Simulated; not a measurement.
Method: PBE-D3(BJ)/def2-SVP. Isolated molecules, 0 K electronic values unless said otherwise.

Reference species: AlSi28H36 nanodot (central Si replaced) (neutral, multiplicity 2).

| Quantity | Result |
|---|---|
| highest occupied spin orbital | -5.67 eV |
| vertical electron affinity (Delta-SCF) | 3.73 eV |
| dipole moment | 0.86 D |

After one change: the highest occupied spin orbital goes up by 0.31 eV; the vertical electron affinity (Delta-SCF) drops by 0.56 eV; the dipole moment rises by 1.20 D.

Q: Which change was made? The new species is one of these.
A. AlSi58H60 nanodot (central Si replaced)
B. AlSi16H36 nanodot (central Si replaced)
C. AlSi34H36 nanodot (central Si replaced)

A: B, AlSi16H36 nanodot (central Si replaced)
